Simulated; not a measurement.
Species: Mn+. Configuration: [Ar] 3d6 (not the ground configuration). All-electron calculation, non-relativistic Kohn-Sham, PBE, spin-polarised, spherical densities, point nucleus; open shells are filled with parallel spins first. Program: a radial shooting solver on a logarithmic mesh with Libxc functionals.

Normalised radial functions P(r) = r R(r), r in bohr:

r,2p down,3s down,3d up
0.006275,0.0172,0.1470,0.0000
0.008042,0.0276,0.1799,0.0001
0.01039,0.0447,0.2183,0.0001
0.01331,0.0708,0.2585,0.0003
0.0172,0.1126,0.2997,0.0005
0.02204,0.1742,0.3339,0.0011
0.02846,0.2688,0.3546,0.0022
0.03677,0.4059,0.3475,0.0044
0.04712,0.5892,0.2997,0.0086
0.06086,0.8364,0.1935,0.0168
0.07799,1.1262,0.0286,0.0312
0.1007,1.4511,-0.1947,0.0572
0.1291,1.7388,-0.4239,0.0993
0.1668,1.9286,-0.5985,0.1673
0.2137,1.9293,-0.6145,0.2633
0.2761,1.6984,-0.3955,0.3945
0.3538,1.2883,0.0416,0.5439
0.457,0.7967,0.5999,0.6984
0.5856,0.3971,1.0395,0.8158
0.7564,0.1439,1.1981,0.8670
0.9694,0.0377,1.0337,0.8341
1.252,0.0060,0.6814,0.7294
1.605,0.0006,0.3505,0.5880
2.073,0.0000,0.1309,0.4295
2.656,0.0000,0.0357,0.2853
3.431,0.0000,0.0060,0.1630
4.397,0.0000,0.0006,0.0793
5.68,0.0000,0.0000,0.0291

2p down: eigenvalue -629.04 eV, 0 radial nodes, <r> = 0.248 bohr, 90 % of the charge inside 0.406 bohr. 3s down: eigenvalue -84.551 eV, 2 radial nodes at r = 0.0808, 0.347 bohr, <r> = 0.867 bohr, 90 % of the charge inside 1.30 bohr. 3d up: eigenvalue -11.910 eV, 0 radial nodes, <r> = 1.27 bohr, 90 % of the charge inside 2.25 bohr.

Cost: the run behind this took 0.12 s on one thread (processor not recorded).
